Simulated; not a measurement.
These are the eigenvalues of the occupied orbitals of an atom or ion with whole-number occupations (eV). Calculated with a radial shooting solver on a logarithmic mesh with Libxc functionals: Dirac Kohn-Sham, BLYP, spin-unpolarised, spherical densities, finite nucleus; Fermi nuclear charge, rms radius of each element as measured or else 0.836 A^(1/3) + 0.57 fm.

orbital  eigenvalue
1s1/2     -210993.3
2s1/2     -43651.90
2p1/2     -42726.52
2p3/2     -29405.40
3s1/2     -11799.92
3p1/2     -11307.65
3p3/2     -8066.456
3d3/2     -7257.030
3d5/2     -6730.447
4s1/2     -3436.424
4p1/2     -3186.067
4p3/2     -2251.574
4d3/2     -1854.530
4d5/2     -1710.032
4f5/2     -1190.473
4f7/2     -1147.458
5s1/2     -927.9708
5p1/2     -812.4862
5p3/2     -537.7241
5d3/2     -367.5944
5d5/2     -329.7822
6s1/2     -186.9397
6p1/2     -142.7958
5f5/2     -126.6920
5f7/2     -118.1622
6p3/2      -80.0711
6d3/2      -27.7513
6d5/2      -22.2061
7s1/2      -19.9107
7p1/2       -9.5862
7p3/2       -3.5174

Which element is it, and in what charge state? The configuration may be excited. Open shells, if any, fill j = l - 1/2 first.

Answer. Z = 116, livermorium, charge 0: Lv in [Rn] 5f14 6d10 7s2 7p4. The list shows which subshells hold electrons but not how many an open one holds; the 1s level, -7753.9 hartree, gives Z - s = 124.5 by -(Z - s)^2/2, which with screening and relativity narrows Z to a few neighbours, and the depths of the outer levels then fix element, charge and occupations together.

Run time: the calculation behind this took 0.26 s of wall time on one thread (processor not recorded).
